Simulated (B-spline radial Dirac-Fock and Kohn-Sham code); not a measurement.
## Magnetic form factor of the 5f shell of Pa

System: atomic protactinium, 1s2 2s2 2p6 3s2 3p6 3d10 4s2 4p6 4d10 4f14 5s2 5p6 5d10 5f3 6s2 6p6 6d1 7s1 (an excited configuration).

The computed values come from a radial finite-basis atomic code: Dirac-Fock orbitals of the configuration average with a finite nucleus. ⟨j_K⟩ is the integral of the 5f radial density with the spherical Bessel function j_K(4πsr), s = sin θ/λ.

| s (Å⁻¹) | ⟨j0⟩ | ⟨j2⟩ | ⟨j4⟩ | ⟨j6⟩ |
| --- | --- | --- | --- | --- |
| 0 | 1.0000 | 0.0000 | 0.0000 | 0.0000 |
| 0.05 | 0.9280 | 0.0279 | 0.0006 | 0.0000 |
| 0.1 | 0.7599 | 0.0861 | 0.0066 | 0.0006 |
| 0.15 | 0.5696 | 0.1397 | 0.0195 | 0.0030 |
| 0.2 | 0.3980 | 0.1748 | 0.0362 | 0.0076 |
| 0.25 | 0.2596 | 0.1902 | 0.0532 | 0.0138 |
| 0.3 | 0.1559 | 0.1894 | 0.0682 | 0.0210 |
| 0.35 | 0.0828 | 0.1773 | 0.0799 | 0.0285 |
| 0.4 | 0.0344 | 0.1583 | 0.0878 | 0.0356 |
| 0.45 | 0.0047 | 0.1358 | 0.0919 | 0.0420 |
| 0.5 | -0.0114 | 0.1126 | 0.0926 | 0.0473 |
| 0.6 | -0.0190 | 0.0703 | 0.0861 | 0.0543 |
| 0.7 | -0.0116 | 0.0381 | 0.0731 | 0.0565 |
| 0.8 | -0.0010 | 0.0167 | 0.0578 | 0.0547 |
| 0.9 | 0.0078 | 0.0044 | 0.0428 | 0.0500 |
| 1 | 0.0133 | -0.0015 | 0.0298 | 0.0436 |
| 1.1 | 0.0158 | -0.0032 | 0.0194 | 0.0366 |
| 1.2 | 0.0159 | -0.0026 | 0.0116 | 0.0296 |
| 1.4 | 0.0124 | 0.0013 | 0.0024 | 0.0174 |
| 1.6 | 0.0075 | 0.0050 | -0.0007 | 0.0088 |

Radial moments of the shell: ⟨r²⟩ = 4.211, ⟨r⁴⟩ = 60.41, ⟨r⁶⟩ = 2458 in powers of bohr.
